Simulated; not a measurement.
CH$_{6}$ClFSi, singlet: at a first-order saddle point.

in.yaml

```yaml
crystal:
  periodic: [false, false, false]
  atoms:
    - {symbol: Si, position_ang: [-0.442812, 0.209948, -0.560745]}
    - {symbol: F, position_ang: [1.368717, 0.554424, -1.230633]}
    - {symbol: H, position_ang: [-0.544222, -0.524027, -1.851042]}
    - {symbol: H, position_ang: [-1.688838, 1.010810, -0.531499]}
    - {symbol: C, position_ang: [-0.205385, -0.989608, 0.828636]}
    - {symbol: H, position_ang: [1.448822, 1.345188, -0.550083]}
    - {symbol: Cl, position_ang: [0.534292, 2.133715, 0.589229]}
    - {symbol: H, position_ang: [-0.872221, -1.843033, 0.673903]}
    - {symbol: H, position_ang: [0.820523, -1.363990, 0.837939]}
    - {symbol: H, position_ang: [-0.418874, -0.533428, 1.794296]}
basis:
  gaussian: {orbitals: def2-TZVPP}
hamiltonian: {xc: {name: wB97M-V}}
```

Run by:

```bash
dft run in.yaml --threads 4 --pin off --events-out ev --progress --plain --max-ram 9574MiB
```

The run's output:

```
Functional definition: wB97M-V
  name "wB97M-V"
  cite "Mardirossian & Head-Gordon, J. Chem. Phys. 144, 214110 (2016) doi:10.1063/1.4952647"
  cite "Becke, J. Chem. Phys. 107, 8554 (1997) doi:10.1063/1.475007"
  cite "Vydrov & Van Voorhis, J. Chem. Phys. 133, 244103 (2010) doi:10.1063/1.3521275"
  # Of w^i u^j: cxij and so on, Table III.
  parameter omega = 0.3/bohr
  parameter cx = 0.15
  parameter cx01 = 1.007
  parameter cx10 = 0.259
  parameter css00 = 0.443
  parameter css04 = -1.437
  parameter css10 = -4.535
  parameter css20 = -3.390
  parameter css43 = 4.278
  parameter cos00 = 1.000
  parameter cos10 = 1.358
  parameter cos20 = 2.924
  parameter cos21 = -8.812
  parameter cos60 = -1.390
  parameter cos61 = 9.142
  parameter b = 6.0
  parameter c = 0.01
  gx(w, u) = 1 - cx + cx01*u + cx10*w
  gss(w, u) = css00 + css04*u^4 + css10*w + css20*w^2 + css43*w^4*u^3
  gos(w, u) = cos00 + cos10*w + (cos20 + cos21*u)*w^2 + (cos60 + cos61*u)*w^6
  exchange = spin_sum(e_x_unif_sr(omega)*gx(b97_w, b97_u_x)) + cx*exact_x_sr(omega) + exact_x_lr(omega)
  correlation = spin_sum(e_c_pw_mod_same_spin*gss(b97_w, b97_u_same))
      + integral(e_c_pw_mod_opposite_spin*gos(b97_w_opposite, b97_u_opposite)) + vv10(b, c)
1291 factors; their error is unknown
283 factors; integrals over basis functions are off by at most 2.4e-5 eV
mean field evaluation 1: about -24248.5031 eV, gradient 4.3e1 eV
mean field evaluation 2: about -24249.7992 eV, gradient 3.7e1 eV
mean field evaluation 4: about -24252.1270 eV, gradient 1.9e0 eV
mean field evaluation 8: about -24252.1447 eV, gradient 9.7e-2 eV
mean field evaluation 16: about -24252.1619 eV, gradient 6.2e-5 eV
mean field -24252.16189800 eV, -891.2505110458 hartree, gradient 6.2e-5 eV, S^2 0.000000; 0 other end points of the search recorded, 0 dependent functions left out
reference -24252.16194440 eV, -891.2505127508 hartree; 26, 26 occupied and 204, 204 virtual orbitals, 1291 factors
Total energy: -24252.16194440 eV, -891.2505127508 hartree
```

The lines “mean field evaluation” count trial sets of orbitals through the whole run, from several starts and some on an approximate energy, so they need not fall steadily or lie above the final value.

Hardware: 4 CPU threads of an Intel Xeon, shared host. Wall time about 12 s.
